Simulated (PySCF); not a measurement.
**How methods differ on the excitation energy of At**

At [Xe] 4f14 5d10 6s2 6p5 (2P) → At [Xe] 4f14 5d10 6s1 6p6 (2S), as a difference of total energies. Computed with PySCF 2.14 in def2-QZVPPD with the def2 core potential (60 electrons) (8s7p5d4f1g, 91 functions), with scalar relativity through the core potential. Correlated levels: valence: 5s2 5p6 5d10 frozen. The calculations carry no spin-orbit coupling.

```
           method  excitation energy (cm⁻¹)
              UHF                    118830
    MP2 (valence)                    105160
SCS-MP2 (valence)                    103420
   CCSD (valence)                     87979
CCSD(T) (valence)                     25591
```

The upper state lies above the first ionisation limit, where it may autoionise and the basis confines it.

The coupled-cluster amplitudes are large for the upper state (T1 above 0.03 or a double amplitude above 0.15), so a single reference is strained.
